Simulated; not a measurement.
Results of a calculation; reference values are marked as such.
Species: Bh+. Configuration: [Rn] 5f14 6d2 7s2 7p2 (not the ground configuration). Code: a radial shooting solver on a logarithmic mesh with Libxc functionals. Model: scalar-relativistic Kohn-Sham, LDA (Slater exchange, VWN5 correlation), spin-polarised, spherical densities, finite nucleus; open shells are filled with parallel spins first (spin-orbit coupling, left out, can overturn this in heavy ions); Fermi nuclear charge, rms radius 5.97 fm (estimated from 0.836 A^(1/3) + 0.57 fm).

Normalised radial functions P(r) = r R(r), r in bohr:

```
   r/bohr * 5f up (the largest magnitude, 1.19, reaches the edge; | marks zero)
 0.001438                             *
 0.002343                             *
 0.003787                             *
  0.00612                             *
  0.00989                             *
  0.01598                             *
  0.02604                             *
  0.04208                             |*
    0.068                             |   *
   0.1099                             |         *
   0.1776                             |              *
   0.2893                             |     *
   0.4675           *                 |
   0.7556  *                          |
    1.221              *              |
    1.973                         *   |
    3.189                             *
    5.195                             *
    8.396                             *
```

5f up: eigenvalue -53.721 eV, 1 radial node at r = 0.326 bohr, <r> = 0.829 bohr, 90 % of the charge inside 1.27 bohr.

The run behind this needed 0.36 s on one thread (processor not recorded).
